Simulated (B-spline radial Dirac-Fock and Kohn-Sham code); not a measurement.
**Ionisation of each subshell: Md¹⁰⁺**

System: Md¹⁰⁺, 1s2 2s2 2p6 3s2 3p6 3d10 4s2 4p6 4d10 4f14 5s2 5p6 5d10 5f5 6s2 6p6; nuclear rms radius 5.8921 fm (A = 258).

Level of theory: multi-electron Dirac-Fock with separately optimised hole states, Breit and Lamb-shift corrections added in first order; an atomic code on a B-spline grid. Electron correlation is not included. Energies are counted from the vacuum level.

All terms are in eV, carry their sign (relaxation lowers the binding energy) and add up to the binding energy; ⟨r⟩ is the mean radius of the orbital in the initial state.

```
subshell  −ε (Koopmans)  relaxation    Gaunt  retardation  self-energy  vacuum polarisation  binding energy  ⟨r⟩ (bohr)
      1s       146860.3     -110.14  -741.57        72.38      -505.07               146.16        145722.1       0.012
      2s        28816.4      -63.87   -95.25         7.73       -88.43                25.15         28601.7       0.049
   2p1/2        27865.6      -70.57  -158.95        13.74       -12.36                 4.19         27641.6       0.039
   2p3/2        21702.4      -62.20   -95.00        23.92        -8.22                -0.70         21560.2       0.050
      3s         7722.2      -34.77   -19.72         1.68       -20.75                 5.98          7654.7       0.127
   3p1/2         7286.1      -36.67   -32.43         2.20        -3.46                 1.11          7216.8       0.119
   3p3/2         5819.0      -32.12   -18.82         5.00        -2.26                -0.23          5770.5       0.139
   3d3/2         5147.2      -36.23   -14.28         1.45         1.22                -0.26          5099.2       0.120
   3d5/2         4869.6      -34.81   -10.10         1.58         0.55                -0.24          4826.6       0.126
      4s         2259.6      -15.02    -4.80         0.41        -5.71                 1.66          2236.2       0.274
   4p1/2         2055.7      -15.32    -7.98         0.50        -0.83                 0.29          2032.3       0.271
   4p3/2         1650.5      -13.03    -4.14         1.25        -0.52                -0.08          1634.0       0.309
   4d3/2         1330.6      -13.52    -2.53         0.21         0.40                -0.09          1315.1       0.303
   4d5/2         1258.7      -12.89    -1.49         0.25         0.22                -0.08          1244.7       0.313
   4f5/2          837.2      -14.14    -0.10        -0.12         0.38                -0.07           823.2       0.296
   4f7/2          817.4      -13.80     0.38        -0.11         0.31                -0.07           804.1       0.301
      5s          682.3       -5.02    -1.15         0.09        -1.53                 0.45           675.1       0.556
   5p1/2          594.4       -4.83    -1.89         0.10        -0.17                 0.07               ?       0.571
   5p3/2          487.0       -3.82    -0.88         0.30        -0.09                -0.03           482.5       0.645
   5d3/2          353.7       -3.39    -0.37         0.02         0.13                -0.03           350.1       0.696
   5d5/2          336.9       -3.14    -0.14         0.03         0.09                -0.03           333.7       0.719
      5f          188.1       -2.10     0.20        -0.04         0.09                -0.02           186.2       0.869
      6s          235.4       -0.79    -0.28         0.02        -0.40                 0.12           234.0       1.118
   6p1/2          201.0       -0.75    -0.44         0.02        -0.04                 0.02           199.8       1.182
   6p3/2          174.0       -0.50    -0.20         0.07        -0.01                -0.01           173.4       1.329
```

Problem. Which binding energy belongs in the row of 5p1/2?

Solution. 587.7 eV, the sum of the terms in that row (to rounding).

For the deepest level, K (1s), the Breit terms make up -0.459 % of the binding energy, QED -0.246 % and orbital relaxation -0.076 %.

Spin-orbit splittings: 2p 6081.4 eV, 3p 1446.3 eV, 3d 272.6 eV, 4p 398.3 eV, 4d 70.35 eV, 4f 19.07 eV, 5p 105.2 eV, 5d 16.33 eV.

Going to the tabulated ground configuration of the next ion removes an electron from O6,7 (5f), computed at 186.2 eV. NIST lists 187 ± 2.4 eV as the ionisation energy of this species (theoretical), +0.80 eV from the computed value, within the stated uncertainty.
